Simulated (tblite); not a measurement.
Computed values, GFN2-xTB/tblite, gas phase, harmonic and unscaled. This tight-binding method is rough: wavenumbers can miss measured ones by several per cent, in bad cases by 10 to 20. Modes of hydrogen on phosphorus can be 10 to 20 % off. One conformer each. Thermal functions are those of the rigid rotor and harmonic oscillator, without mixing of conformers.

**Question.** Order these by their zero-point energy, highest first (kcal/mol).
A. `N#Cc1pcpc(F)p1`
B. `CC/C=C/F`
C. `CCCC[PH2+]C`
D. `C=C/C=N/N=C/C`
E. `[PH2+](C)C(C)(C)C`
F. `C=C1SC[c+]2c(CF)c21`

**Answer.** C (110.1), E (109.4), D (74.8), F (64.0), B (62.2), A (25.6).

```tsv
SMILES	atoms	mass (u)	symmetry number	modes under 300 cm⁻¹	ZPE (kcal/mol)	S translation (cal/(mol K))	S rotation	S vibration	S	Cp
CCCC[PH2+]C	20	105.08	1	8	110.1	39.9	28.0	25.3	93.1	35.1
C[PH2+]C(C)(C)C	20	105.08	1	8	109.4	39.9	27.6	26.0	93.4	37.3
C=C/C=N/N=C/C	15	96.07	1	6	74.8	39.6	27.3	21.1	88.1	30.5
C=C1SC[c+]2c(CF)c21	15	141.02	1	6	64.0	40.8	29.7	24.2	94.6	34.9
CC/C=C/F	12	74.05	1	3	62.2	38.8	25.8	12.3	76.9	22.4
N#Cc1pcpc(F)p1	10	174.93	1	6	25.6	41.4	30.4	24.2	96.0	33.3
```

Entropies and Cp are for 298.15 K and 1 bar.

Cost: 4 of the runs behind this (GFN2-xTB harmonic vibrations; inputs of 10 to 20 atoms) took 0.33 to 0.83 s of wall time each, on one thread of various Arm Neoverse and Intel Xeon processors. The hosts were shared with other jobs.
